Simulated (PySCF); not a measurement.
A PySCF script (with the pyscf-properties extension) for the NMR shieldings of `[AlH2-]1[Cl+][Al-]([C@H](C#C)[SiH3])([Cl])[Cl+]1`, C3H7Al2Cl3Si, on a GFN2-xTB geometry:

```python
import basis_set_exchange as bse
import numpy as np
from pyscf import gto, dft
from pyscf.prop import nmr

atoms = """
C    -3.023094    1.631032    0.505225
C    -2.130007    0.964243    0.061018
C    -1.053758    0.153448   -0.459800
Si   -1.082172   -1.616113    0.281940
Al    0.590529    1.246363   -0.175445
Cl    0.806201    3.247646   -0.391778
Cl    1.599235    0.605847    1.736248
Al    3.071742   -0.549108    0.625996
Cl    2.253704    0.162317   -1.256623
H    -3.804050    2.220535    0.882713
H    -1.222223    0.049303   -1.543076
H     0.177267   -2.276192   -0.104108
H    -2.225150   -2.347985   -0.273524
H    -1.205189   -1.535909    1.740266
H     4.455413    0.105952    0.823985
H     2.783952   -2.052435    0.803035
"""
names = dict.fromkeys(["C", "Si", "Al", "Cl", "H"], "pcSseg-1")
basis = {el: gto.basis.parse(bse.get_basis(n, elements=[el], fmt="nwchem")) for el, n in names.items()}
mol = gto.M(atom=atoms, basis=basis, charge=0, verbose=0)
mf = dft.RKS(mol, xc="PBE0")
mf.grids.level = 2
mf.grids.alignment = dft.numint.BLKSIZE   # the property module wants whole blocks of grid points
mf.conv_tol = 1e-9
mf.kernel()

calc = nmr.RKS(mf)   # GIAO
C = mf.mo_coeff
Co = C[:, mf.mo_occ > 0]
resp = mf.gen_response(singlet=True, hermi=2)
def vind(x):   # induced exchange potential for any number of trial vectors
    d = np.einsum("pi,xij,qj->xpq", C, 2 * x.reshape(-1, C.shape[1], Co.shape[1]), Co, optimize=True)
    return np.einsum("xpq,pi,qj->xij", resp(d - d.transpose(0, 2, 1)), C, Co, optimize=True).ravel()
mo1, _ = nmr.rhf.solve_mo1(calc, with_cphf=vind)
sigma = calc.kernel(mo1)
for i, s in enumerate(sigma):   # ppm
    w = np.linalg.eigvalsh((s + s.T) / 2)
    print("%2d %-2s iso %8.1f  s11 %8.1f  s22 %8.1f  s33 %8.1f" % (i, mol.atom_pure_symbol(i), w.mean(), *w))
```

Question: What are the results?

Answer: 
```
 0 C  iso    114.8  s11     39.8  s22     46.9  s33    257.6
 1 C  iso    102.0  s11      1.6  s22      9.6  s33    294.7
 2 C  iso    189.0  s11    176.7  s22    182.3  s33    208.1
 3 Si iso    415.0  s11    380.6  s22    405.3  s33    459.2
 4 Al iso    439.6  s11    362.1  s22    399.8  s33    556.9
 5 Cl iso    940.0  s11    859.0  s22    932.0  s33   1029.0
 6 Cl iso    895.7  s11    799.2  s22    883.7  s33   1004.3
 7 Al iso    416.2  s11    359.8  s22    382.0  s33    506.7
 8 Cl iso    896.0  s11    792.2  s22    890.4  s33   1005.3
 9 H  iso     30.4  s11     24.5  s22     25.0  s33     41.7
10 H  iso     30.4  s11     26.1  s22     28.8  s33     36.3
11 H  iso     27.5  s11     22.7  s22     28.2  s33     31.5
12 H  iso     27.5  s11     23.6  s22     25.1  s33     33.7
13 H  iso     27.6  s11     24.4  s22     26.7  s33     31.8
14 H  iso     27.2  s11     23.8  s22     23.8  s33     34.0
15 H  iso     27.2  s11     23.4  s22     25.3  s33     32.8
```

These numbers come from an equivalent density-fitted implementation of the same equations, which agrees with the script to about 0.01 ppm for H and up to a few tenths of a ppm for heavy atoms, so last digits may differ.

Size and cost of the density-fitted run: 230 basis functions, 94 s wall time on 1 thread of an Arm Neoverse N1, shared host; peak memory 1.1 GiB.
